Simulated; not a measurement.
Results of a calculation; reference values are marked as such.
P+, configuration [He] 2s2 2p5 3s2 3p3 (not the ground configuration). Level of theory: Dirac Kohn-Sham, PBE, spin-unpolarised, spherical densities, finite nucleus; open shells fill j = l - 1/2 first; Fermi nuclear charge, rms radius 3.1889 fm (a radial shooting solver on a logarithmic mesh with Libxc functionals).

Normalised radial functions P(r) = r R(r) (large component), r in bohr:

r	1s1/2	2s1/2
0.003761	0.4083	0.1137
0.004781	0.5105	0.1421
0.006078	0.6355	0.1768
0.007726	0.7870	0.2188
0.009901	0.9747	0.2707
0.01259	1.1885	0.3295
0.016	1.4334	0.3963
0.02034	1.7053	0.4693
0.02586	1.9936	0.5445
0.03287	2.2796	0.6147
0.04179	2.5348	0.6684
0.05312	2.7208	0.6893
0.06808	2.7931	0.6541
0.08654	2.7052	0.5409
0.11	2.4400	0.3299
0.1399	2.0122	0.0142
0.1778	1.4828	-0.3881
0.226	0.9493	-0.8239
0.2873	0.5095	-1.2066
0.3653	0.2190	-1.4354
0.4681	0.0683	-1.4345
0.595	0.0154	-1.2059
0.7564	0.0022	-0.8418
0.9616	0.0002	-0.4748
1.222	0.0000	-0.2092
1.554	0.0000	-0.0682
1.976	0.0000	-0.0153
2.511	0.0000	-0.0022
3.218	0.0000	-0.0002
4.091	0.0000	0.0000
5.201	0.0000	0.0000
6.612	0.0000	0.0000

1s1/2: eigenvalue -2127.5 eV, 0 radial nodes, <r> = 0.104 bohr, 90 % of the charge inside 0.185 bohr. 2s1/2: eigenvalue -204.87 eV, 1 radial node at r = 0.141 bohr, <r> = 0.507 bohr, 90 % of the charge inside 0.793 bohr.

The calculation behind this took 0.05 s (wall time) on one thread (processor not recorded).
